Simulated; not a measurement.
Values are calculated unless marked as measured or tabulated.
All-electron atom: He+ in 1s0.5 2s0.5 (fractional occupations, a model configuration). Level of theory: non-relativistic Kohn-Sham, PBE, spin-polarised, spherical densities, point nucleus; open shells are filled with parallel spins first (a radial shooting solver on a logarithmic mesh with Libxc functionals).

Normalised radial functions P(r) = r R(r), r in bohr:

| r | 1s up | 2s up |
|---|---|---|
| 0.05398 | 0.2903 | 0.0863 |
| 0.05942 | 0.3160 | 0.0940 |
| 0.06541 | 0.3436 | 0.1021 |
| 0.072 | 0.3732 | 0.1109 |
| 0.07925 | 0.4047 | 0.1201 |
| 0.08724 | 0.4382 | 0.1300 |
| 0.09603 | 0.4737 | 0.1404 |
| 0.1057 | 0.5112 | 0.1514 |
| 0.1173 | 0.5538 | 0.1638 |
| 0.1291 | 0.5950 | 0.1756 |
| 0.1421 | 0.6376 | 0.1878 |
| 0.1564 | 0.6813 | 0.2002 |
| 0.1722 | 0.7259 | 0.2126 |
| 0.1895 | 0.7709 | 0.2249 |
| 0.2086 | 0.8156 | 0.2368 |
| 0.2297 | 0.8594 | 0.2481 |
| 0.2528 | 0.9015 | 0.2583 |
| 0.2783 | 0.9411 | 0.2672 |
| 0.3063 | 0.9770 | 0.2742 |
| 0.3372 | 1.0084 | 0.2788 |
| 0.3712 | 1.0338 | 0.2805 |
| 0.4086 | 1.0523 | 0.2786 |
| 0.4497 | 1.0625 | 0.2725 |
| 0.495 | 1.0635 | 0.2616 |
| 0.5449 | 1.0541 | 0.2452 |
| 0.5998 | 1.0339 | 0.2228 |
| 0.6603 | 1.0023 | 0.1937 |
| 0.7268 | 0.9593 | 0.1577 |
| 0.8 | 0.9055 | 0.1146 |
| 0.8806 | 0.8418 | 0.0645 |
| 0.9694 | 0.7697 | 0.0078 |
| 1.067 | 0.6912 | -0.0549 |
| 1.175 | 0.6084 | -0.1223 |
| 1.293 | 0.5239 | -0.1930 |
| 1.423 | 0.4401 | -0.2649 |
| 1.567 | 0.3595 | -0.3356 |
| 1.724 | 0.2854 | -0.4034 |
| 1.898 | 0.2205 | -0.4671 |
| 2.089 | 0.1651 | -0.5228 |
| 2.3 | 0.1193 | -0.5663 |
| 2.552 | 0.0803 | -0.5954 |
| 2.809 | 0.0531 | -0.6020 |
| 3.092 | 0.0333 | -0.5877 |
| 3.404 | 0.0197 | -0.5539 |
| 3.747 | 0.0110 | -0.5041 |
| 4.124 | 0.0057 | -0.4428 |
| 4.54 | 0.0028 | -0.3750 |
| 4.997 | 0.0012 | -0.3055 |
| 5.501 | 0.0005 | -0.2384 |
| 6.055 | 0.0002 | -0.1774 |
| 6.665 | 0.0001 | -0.1252 |
| 7.337 | 0.0000 | -0.0833 |
| 8.076 | 0.0000 | -0.0520 |
| 8.89 | 0.0000 | -0.0303 |
| 9.785 | 0.0000 | -0.0164 |
| 10.77 | 0.0000 | -0.0082 |

1s up: eigenvalue -50.036 eV, 0 radial nodes, <r> = 0.720 bohr, 90 % of the charge inside 1.28 bohr. 2s up: eigenvalue -9.387 eV, 1 radial node at r = 0.981 bohr, <r> = 3.21 bohr, 90 % of the charge inside 4.87 bohr.

The run behind this took 0.05 s on one thread (processor not recorded).
